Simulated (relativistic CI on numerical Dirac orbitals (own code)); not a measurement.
## Line list: Electric-dipole lines, Bh LX

These numbers are calculated, not measured: Dirac-Coulomb-Breit CI, separate exchange-only KLI orbitals for each configuration, QED by a radiative potential, unscaled Slater integrals (own radial code, finite nucleus).

CI space (outside the closed core [Ar] 3d10): 4s²4p⁶4d¹⁰4f², 4s²4p⁶4d⁹4f³, 4s²4p⁵4d¹⁰4f³, 4s²4p⁶4d¹⁰4f5s, 4s²4p⁶4d¹⁰4f5p, 4s²4p⁶4d¹⁰5s², 4s4p⁶4d¹⁰4f³, 4s²4p⁶4d⁹4f²5s, 4s²4p⁶4d¹⁰5s5p, 4s²4p⁶4d¹⁰4f5d, 4s²4p⁶4d⁹4f5s², 4s²4p⁶4d⁹4f²5p, 4s²4p⁶4d¹⁰5s5d, 4s²4p⁶4d¹⁰5p², 4s²4p⁶4d¹⁰4f5f, 4p⁶4d¹⁰4f⁴. Levels of other configurations are missing.

| λ vac (nm) | Lower | Upper | A (s⁻¹) | log gf | S velocity/length |
| --- | --- | --- | --- | --- | --- |
| 2.7323 | 4s²4p⁶4d¹⁰4f² ³H4 [1] | 4s²4p⁶4d⁹4f³ ³G°3 [140] | 5.76e+11 | -0.35 | 0.70 |
| 2.7621 | 4s²4p⁶4d¹⁰4f² ³H4 [1] | 4s²4p⁶4d⁹4f³ ³G°5 [123] | 5.05e+11 | -0.20 | 0.80 |
| 2.7661 | 4s²4p⁶4d¹⁰4f² ³H4 [1] | 4s²4p⁶4d⁹4f³ ³I°5 [122] | 2.78e+12 | 0.54 | 0.80 |
| 2.7702 | 4s²4p⁶4d¹⁰4f² ³F2 [2] | 4s²4p⁶4d⁹4f³ ³G°3 [140] | 1.27e+12 | 0.01 | 0.78 |
| 2.7749 | 4s²4p⁶4d¹⁰4f² ³P0 [3] | 4s²4p⁶4d⁹4f³ ³D°1 [174] | 1.02e+12 | -0.45 | 0.75 |
| 2.7761 | 4s²4p⁶4d¹⁰4f² ³H5 [4] | 4s²4p⁶4d⁹4f³ ³I°6 [197] | 4.88e+11 | -0.14 | 0.83 |
| 2.7803 | 4s²4p⁶4d¹⁰4f² ³F2 [2] | 4s²4p⁶4d⁹4f³ ³G°3 [136] | 7.27e+11 | -0.23 | 0.78 |
| 2.7807 | 4s²4p⁶4d¹⁰4f² ³P0 [3] | 4s²4p⁶4d⁹4f³ ³P°1 [172] | 9.40e+11 | -0.49 | 0.76 |
| 2.7907 | 4s²4p⁶4d¹⁰4f² ³H5 [4] | 4s²4p⁶4d⁹4f³ ³H°5 [192] | 9.22e+11 | 0.07 | 0.73 |
| 2.7907 | 4s²4p⁶4d¹⁰4f² ³F2 [2] | 4s²4p⁶4d⁹4f³ ³F°2 [131] | 1.40e+12 | -0.09 | 0.73 |
| 2.7939 | 4s²4p⁶4d¹⁰4f² ¹G4 [5] | 4s²4p⁶4d⁹4f³ ³G°4 [198] | 9.70e+11 | 0.01 | 0.75 |
| 2.7973 | 4s²4p⁶4d¹⁰4f² ³F3 [6] | 4s²4p⁶4d⁹4f³ ³G°4 [198] | 8.55e+11 | -0.04 | 0.78 |
| 2.8033 | 4s²4p⁶4d¹⁰4f² ³H5 [4] | 4s²4p⁶4d⁹4f³ ³F°4 [187] | 8.83e+11 | -0.03 | 0.68 |
| 2.8100 | 4s²4p⁶4d¹⁰4f² ¹G4 [5] | 4s²4p⁶4d⁹4f³ ³H°5 [192] | 8.40e+11 | 0.04 | 0.79 |
| 2.8152 | 4s²4p⁶4d¹⁰4f² ¹G4 [5] | 4s²4p⁶4d⁹4f³ ³D°3 [188] | 7.00e+11 | -0.23 | 0.68 |
| 2.8186 | 4s²4p⁶4d¹⁰4f² ³F3 [6] | 4s²4p⁶4d⁹4f³ ³D°3 [188] | 8.20e+11 | -0.17 | 0.72 |
| 2.8227 | 4s²4p⁶4d¹⁰4f² ¹G4 [5] | 4s²4p⁶4d⁹4f³ ³F°4 [187] | 5.03e+11 | -0.27 | 0.71 |
| 2.8346 | 4s²4p⁶4d¹⁰4f² ³H4 [1] | 4s²4p⁶4d⁹4f³ ³G°3 [97] | 9.86e+11 | -0.08 | 0.67 |
| 2.8378 | 4s²4p⁶4d¹⁰4f² ¹G4 [5] | 4s²4p⁶4d⁹4f³ ³F°3 [183] | 6.77e+11 | -0.24 | 0.68 |
| 2.8397 | 4s²4p⁶4d¹⁰4f² ³H5 [4] | 4s²4p⁶4d⁹4f³ ¹I°6 [178] | 5.55e+11 | -0.06 | 0.79 |
| 2.8404 | 4s²4p⁶4d¹⁰4f² ³H4 [1] | 4s²4p⁶4d⁹4f³ ³H°4 [94] | 1.58e+12 | 0.24 | 0.72 |
| 2.8404 | 4s²4p⁶4d¹⁰4f² ³F3 [6] | 4s²4p⁶4d⁹4f³ ³F°2 [184] | 8.44e+11 | -0.29 | 0.69 |
| 2.8454 | 4s²4p⁶4d¹⁰4f² ¹I6 [7] | 4s²4p⁶4d⁹4f³ ³I°6 [197] | 1.41e+12 | 0.35 | 0.72 |
| 2.8471 | 4s²4p⁶4d¹⁰4f² ³H5 [4] | 4s²4p⁶4d⁹4f³ ³F°4 [176] | 2.93e+11 | -0.49 | 0.67 |
| 2.8533 | 4s²4p⁶4d¹⁰4f² ¹I6 [7] | 4s²4p⁶4d⁹4f³ ³I°7 [193] | 1.20e+12 | 0.34 | 0.80 |
| 2.8585 | 4s²4p⁶4d¹⁰4f² ³F2 [2] | 4s²4p⁶4d⁹4f³ ³D°1 [102] | 1.16e+12 | -0.37 | 0.69 |
| 2.8661 | 4s²4p⁶4d¹⁰4f² ³H5 [4] | 4s²4p⁶4d⁹4f³ ³I°6 [169] | 5.02e+11 | -0.09 | 0.79 |
| 2.8754 | 4s²4p⁶4d¹⁰4f² ³F2 [2] | 4s²4p⁶4d⁹4f³ ³G°3 [97] | 3.57e+11 | -0.51 | 0.76 |
| 2.8761 | 4s²4p⁶4d¹⁰4f² ³H5 [4] | 4s²4p⁶4d⁹4f³ ³I°5 [165] | 3.39e+11 | -0.33 | 0.71 |
| 2.8965 | 4s²4p⁶4d¹⁰4f² ¹G4 [5] | 4s²4p⁶4d⁹4f³ ³I°5 [165] | 2.89e+11 | -0.40 | 0.76 |

Terms are leading LS components. Brackets give the number of a level in order of energy, since labels repeat. The list gives strong lines, with weight on those to low levels, among the lowest 200 of 1766 levels, so that lines to higher ones, which can be the strongest, are missing. Levels whose partners in the same complex of configurations lie outside the list can be far off, and so can their lines. Rates are taken at the computed energies, electric ones in the length gauge. A velocity-to-length ratio far from 1 marks an uncertain rate.

At this charge energies of transitions that change n are usually good to better than 1 %, and those within a shell (Δn = 0) to a few per cent.

LS names give the leading component of a level, which can be under half, so a name can repeat, a term be missing and a line seem to break the LS rules.

Run time: the run behind this took 1.9 s on one thread (processor not recorded).
